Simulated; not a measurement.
Reactions of C$_{2}$H$_{6}$ClFGe (`FC[CH](Cl)[GeH3]`).

Computed with an electronic-structure code on PBE0-D4/def2-TZVP structures; ΔE is electronic, products minus reactants. CBS: MP2 limit from def2 TZ/QZ plus the TZ coupled-cluster correction, frozen cores. This one scheme is used for every species. DFT in def2-TZVPP. For Br, Ge, Se outer-core shells are correlated without core-valence functions, which leaves a few kJ/mol of doubt a bond. Scalar relativity is left out up to krypton. One conformer a species, not always the lowest.

```csv
reaction,CCSD(T)/CBS(def2) (kcal/mol)
`FC[CH](Cl)[GeH3]` + `O[SiH](F)S` → `O[SiH](F)[S][GeH3]` + `FCCCl`,-16.6
`FC[CH](Cl)[GeH3]` + `N[SiH](F)F` → `F[SiH](F)[NH][GeH3]` + `FCCCl`,-7.1
`FC[CH](Cl)[GeH3]` + CH₄ → `C[CH](Cl)[GeH3]` + `CF`,3.8
`FC[CH](Cl)[GeH3]` + `OC(F)(F)F` → `FC(F)(F)[O][GeH3]` + `FCCCl`,-12.4
`FC[CH](Cl)[GeH3]` + `OC(O)O` → `OC(O)[O][GeH3]` + `FCCCl`,?
`FC[CH](Cl)[GeH3]` + `CNC` → `C[N](C)[GeH3]` + `FCCCl`,?
`FC[CH](Cl)[GeH3]` + `[GeH3][SeH]` → `[GeH3][Se][GeH3]` + `FCCCl`,-19.8
`FC[CH](Cl)[GeH3]` + H₂O → `OCF` + `Cl[CH2][GeH3]`,?
`FC[CH](Cl)[GeH3]` + `FCBr` → `FCC(F)Br` + `Cl[CH2][GeH3]`,-0.4
```

Task: Fill in the missing values. (Estimate.)

Result: Computed: `FC[CH](Cl)[GeH3]` + `OC(O)O` → `OC(O)[O][GeH3]` + `FCCCl`: -10.9 kcal/mol; `FC[CH](Cl)[GeH3]` + `CNC` → `C[N](C)[GeH3]` + `FCCCl`: -4.5 kcal/mol; `FC[CH](Cl)[GeH3]` + H₂O → `OCF` + `Cl[CH2][GeH3]`: +6.0 kcal/mol.

Largest T1 diagnostic: 0.012, for `OC(O)[O][GeH3]`.

Wall times of runs on species here (3 to 13 atoms): PBE0-D4/def2-TZVPP single point (22 runs), 0.2 to 6.5 s each; PBE0-D4/def2-TZVP vibrational analysis (16 runs), 0.8 s to 3.4 min each. They ran on 2 to 4 threads of various AMD EPYC, Arm Neoverse and Intel Xeon processors (where recorded). Some hosts were shared, so the times are rough. The program was a development build.
